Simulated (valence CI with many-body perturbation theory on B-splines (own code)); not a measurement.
**Basis-set convergence for Cm⁵⁵⁺**

Computed by valence CI with perturbative core correlation (CI+MBPT): five valence electrons over a frozen Dirac-Fock core [Kr], a basis of 7 s, 7 p, 8 d, 6 f, 4 g, 1 h functions for each j, with the one-electron correlation potential Σ1, the two-electron term Σ2, the three-electron term Σ3, Breit, model QED; selected CI, second order for the rest, scaled by the run's own slope (own B-spline code, finite nucleus).

The last digits are not significant, and no measured levels were compared; by estimate large intervals hold to a few tenths of a per cent, small ones and those within an open d or f shell to about a per cent. Among the levels kept, up to 350 cm⁻¹ of a level comes from second order outside the variational space, and about a tenth of that is noise between levels of different J, which matters for small intervals. The list stops below the first excitations out of the core. Only levels of the ground parity were solved; by the run's estimate the other parity begins above the list, which can be wrong where configurations are misplaced.

The reference run has the lowest level (4d3/2^4 4d5/2) J=5/2 and an ionisation energy of 3361.64 eV. Its largest variational space holds 19999 state functions.

Levels are named by their leading jj configuration (3d3/2^4 stands for four electrons in 3d with j = 3/2), which in mixed levels can hold well under half, so a name can repeat and another be missing. Letters in brackets count levels of one name in rising energy.

Changed runs:
A. basis 6 s, 6 p, 5 d, 5 f, 1 g
B. basis 5 s, 5 p, 4 d, 4 f

Excitation energies of the reference run in cm⁻¹, and shifts in cm⁻¹:

```tsv
Level	Reference	A	B
(4d3/2^3 4d5/2^2) J=5/2 [a]	514673	-291	-734
(4d3/2^3 4d5/2^2) J=7/2 [a]	566080	-134	+104
(4d3/2^3 4d5/2^2) J=3/2 [a]	574230	-112	+78
(4d3/2^3 4d5/2^2) J=11/2	576707	-31	+108
(4d3/2^3 4d5/2^2) J=9/2	599561	-64	+556
(4d3/2^3 4d5/2^2) J=5/2 [b]	616982	-20	+949
(4d3/2^3 4d5/2^2) J=7/2 [b]	634740	+19	+1027
(4d3/2^3 4d5/2^2) J=1/2	637383	-12	+1107
(4d3/2^3 4d5/2^2) J=3/2 [b]	719476	+159	+1687
(4d3/2^2 4d5/2^3) J=5/2 [a]	1074310	-370	-841
(4d3/2^2 4d5/2^3) J=7/2 [a]	1116490	-282	-121
(4d3/2^2 4d5/2^3) J=11/2	1122520	-185	-166
Ionisation energy (eV)	3361.64	-0.08	-0.22
```

Timing: 3 timed runs behind this took 43 s to 1.7 min of wall time each, on one thread of Arm Neoverse V1. The hosts were shared, so the times are rough.
